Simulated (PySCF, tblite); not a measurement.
Isomers of C3H3F3SSi. All values are computed: GFN2-xTB (tblite) harmonic vibrations without scaling, gas phase. The method is semi-empirical: single wavenumbers can be off by several per cent or more. Modes of hydrogen on silicon and sulfur can be 10 to 20 % off. One conformer each.

Electronic energies: PBE0/pcSseg-1 single points on the GFN2-xTB geometries (PySCF, gas phase).

```json
{"SMILES": "FC(=C=S)[SiH2]C(F)F", "electronic energy, lowest = 0 (kJ/mol)": "647.6"}
{"SMILES": "C#C[Si@H](S)C(F)(F)F", "electronic energy, lowest = 0 (kJ/mol)": "501.8"}
{"SMILES": "F[SiH2][C@H](F)C(F)=C=S", "electronic energy, lowest = 0 (kJ/mol)": "509.1"}
{"SMILES": "CC(=C=S)[Si](F)(F)F", "electronic energy, lowest = 0 (kJ/mol)": "0.0"}
{"SMILES": "FC(F)(F)C#C[SiH2]S", "electronic energy, lowest = 0 (kJ/mol)": "504.4"}
```

**Question.** How do GFN2-xTB zero-point energies change the relative energies?

**Answer.** 
```
                 SMILES  ZPE (kJ/mol)  of it from modes above 1550 cm⁻¹  electronic (kJ/mol)  with ZPE, lowest = 0 (kJ/mol)  lowest mode (cm⁻¹)  rings
    CC(=C=S)[Si](F)(F)F         151.0                              65.5                  0.0                            0.0                  15      0
   C#C[Si@H](S)C(F)(F)F         128.6                              62.1                501.8                          479.3                  21      0
     FC(F)(F)C#C[SiH2]S         125.5                              56.7                504.4                          478.9                   5      0
F[SiH2][C@H](F)C(F)=C=S         134.7                              57.3                509.1                          492.8                  23      0
    FC(=C=S)[SiH2]C(F)F         132.8                              55.7                647.6                          629.3                  32      0
```

The zero-point energies span 25.5 kJ/mol, from `FC(F)(F)C#C[SiH2]S` to `CC(=C=S)[Si](F)(F)F`. The lowest isomer stays, but the order above it changes.

**Question.** And how do the electronic energies of GFN2-xTB itself compare?

**Answer.** `CC(=C=S)[Si](F)(F)F` 0.0; `C#C[Si@H](S)C(F)(F)F` 485.9; `FC(F)(F)C#C[SiH2]S` 447.6; `F[SiH2][C@H](F)C(F)=C=S` 360.4; `FC(=C=S)[SiH2]C(F)F` 536.7 kJ/mol, lowest = 0. Against the energies above, taken from the same isomer `CC(=C=S)[Si](F)(F)F`, the largest difference is 148.7 kJ/mol.

Wall-clock times with 11 atoms in the input: PBE0/pcSseg-1 NMR shielding in PySCF (5 runs), 28 to 49 s each. They ran on one thread of Arm Neoverse N1 or Arm Neoverse V1. The times give a sense of scale. The hosts were shared with other jobs.
